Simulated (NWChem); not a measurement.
```
               SMILES  formula       geometry optimised at
-  ------------------  -------  --------------------------
A  [CH3][Ti]([F])=[S]  CH3FSTi               PBE0/def2-SVP
B          NB1C=NC=N1  C2H4BN3  B3LYP/6-31G* (spherical d)
C          C1C(CO1)=O   C3H4O2         PBE-D3(BJ)/def2-SVP
D           C[O][MgH]   CH4MgO  B3LYP/6-31G* (spherical d)
```

Problem. Rank by dipole moment, lowest first, as NWChem gives it at B3LYP/6-31G*. Flexible species stand in one conformer each, which need not be the lowest.

Solution. D (0.46 D), C (0.78 D), B (3.57 D), A (4.37 D)
